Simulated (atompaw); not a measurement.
Logarithmic derivatives: Se, PAW (atompaw)

atompaw 4.2.0.5 input, output lines left out:

```
Se 34
LDA-PW scalarrelativistic loggrid 1500 logderivrange -18 5 576
4 4 3 0 0 0
4 0 1
4 1 5
0 0 0
c
c
v
v
c
v
v
v
2
0.90 0.70 0.90 0.50
n
n
y
-0.75
n
custom polynom gramschmidtortho gaussian
bessel
0.90
0.90
0.80
0.85
0.55
0.55
```

The phase is arctan(r·u′/u) with u = r·R(r), unwrapped; energies in Ry, scanned from -18 to 5 Ry. A pole is an energy at which the radial function vanishes at the test radius. The pseudo phase is shifted by a multiple of π to meet the all-electron one at the reference energy, and phase errors are pseudo minus all-electron; the curves can meet again beyond the range given. Levels narrower than the energy grid can be missing from the lists of poles.

For each channel, where are the poles, and over which energies does the pseudopotential scatter like the atom?

| channel | radius (bohr) | reference energy (Ry) | poles, all-electron | poles, pseudo | unbroken range about the reference energy with phases within 0.05 rad | phase error 1 Ry above the reference energy (rad) |
| --- | --- | --- | --- | --- | --- | --- |
| s | 0.90 | -1.35 | -12.11 | -12.11 | the whole range | +0.000 |
| p | 0.90 | -0.53 | -7.44 | -7.44 | the whole range | +0.000 |
| d | 0.90 | -4.04 | -0.35 | -0.35 | the whole range | -0.000 |

Phases in the s channel:

```json
{"E (Ry)": "-18.00", "all-electron": "-0.087", "pseudo": "-0.087"}
{"E (Ry)": "-17.52", "all-electron": "-0.434", "pseudo": "-0.433"}
{"E (Ry)": "-17.04", "all-electron": "-0.735", "pseudo": "-0.735"}
{"E (Ry)": "-16.56", "all-electron": "-0.961", "pseudo": "-0.960"}
{"E (Ry)": "-16.08", "all-electron": "-1.121", "pseudo": "-1.121"}
{"E (Ry)": "-15.60", "all-electron": "-1.237", "pseudo": "-1.237"}
{"E (Ry)": "-15.12", "all-electron": "-1.322", "pseudo": "-1.322"}
{"E (Ry)": "-14.64", "all-electron": "-1.386", "pseudo": "-1.386"}
{"E (Ry)": "-14.16", "all-electron": "-1.437", "pseudo": "-1.437"}
{"E (Ry)": "-13.68", "all-electron": "-1.478", "pseudo": "-1.478"}
{"E (Ry)": "-13.20", "all-electron": "-1.512", "pseudo": "-1.512"}
{"E (Ry)": "-12.72", "all-electron": "-1.540", "pseudo": "-1.540"}
{"E (Ry)": "-12.24", "all-electron": "-1.565", "pseudo": "-1.565"}
{"E (Ry)": "-11.76", "all-electron": "-1.586", "pseudo": "-1.586"}
{"E (Ry)": "-11.28", "all-electron": "-1.605", "pseudo": "-1.605"}
{"E (Ry)": "-10.80", "all-electron": "-1.621", "pseudo": "-1.621"}
{"E (Ry)": "-10.32", "all-electron": "-1.637", "pseudo": "-1.637"}
{"E (Ry)": "-9.84", "all-electron": "-1.651", "pseudo": "-1.651"}
{"E (Ry)": "-9.36", "all-electron": "-1.664", "pseudo": "-1.663"}
{"E (Ry)": "-8.88", "all-electron": "-1.676", "pseudo": "-1.675"}
{"E (Ry)": "-8.40", "all-electron": "-1.687", "pseudo": "-1.687"}
{"E (Ry)": "-7.92", "all-electron": "-1.698", "pseudo": "-1.698"}
{"E (Ry)": "-7.44", "all-electron": "-1.708", "pseudo": "-1.708"}
{"E (Ry)": "-6.96", "all-electron": "-1.718", "pseudo": "-1.718"}
{"E (Ry)": "-6.48", "all-electron": "-1.727", "pseudo": "-1.727"}
{"E (Ry)": "-6.00", "all-electron": "-1.737", "pseudo": "-1.737"}
{"E (Ry)": "-5.52", "all-electron": "-1.746", "pseudo": "-1.746"}
{"E (Ry)": "-5.04", "all-electron": "-1.755", "pseudo": "-1.755"}
{"E (Ry)": "-4.56", "all-electron": "-1.764", "pseudo": "-1.764"}
{"E (Ry)": "-4.08", "all-electron": "-1.773", "pseudo": "-1.773"}
{"E (Ry)": "-3.60", "all-electron": "-1.782", "pseudo": "-1.782"}
{"E (Ry)": "-3.12", "all-electron": "-1.791", "pseudo": "-1.791"}
{"E (Ry)": "-2.64", "all-electron": "-1.800", "pseudo": "-1.800"}
{"E (Ry)": "-2.16", "all-electron": "-1.809", "pseudo": "-1.809"}
{"E (Ry)": "-1.68", "all-electron": "-1.819", "pseudo": "-1.819"}
{"E (Ry)": "-1.20", "all-electron": "-1.829", "pseudo": "-1.829"}
{"E (Ry)": "-0.72", "all-electron": "-1.839", "pseudo": "-1.839"}
{"E (Ry)": "-0.24", "all-electron": "-1.849", "pseudo": "-1.849"}
{"E (Ry)": "0.24", "all-electron": "-1.860", "pseudo": "-1.860"}
{"E (Ry)": "0.72", "all-electron": "-1.871", "pseudo": "-1.871"}
{"E (Ry)": "1.20", "all-electron": "-1.883", "pseudo": "-1.883"}
{"E (Ry)": "1.68", "all-electron": "-1.895", "pseudo": "-1.895"}
{"E (Ry)": "2.16", "all-electron": "-1.908", "pseudo": "-1.908"}
{"E (Ry)": "2.64", "all-electron": "-1.922", "pseudo": "-1.922"}
{"E (Ry)": "3.12", "all-electron": "-1.937", "pseudo": "-1.936"}
{"E (Ry)": "3.60", "all-electron": "-1.952", "pseudo": "-1.952"}
{"E (Ry)": "4.08", "all-electron": "-1.969", "pseudo": "-1.969"}
{"E (Ry)": "4.56", "all-electron": "-1.987", "pseudo": "-1.986"}
```

The atompaw run behind this needed 11 s of wall time on one thread (processor not recorded).
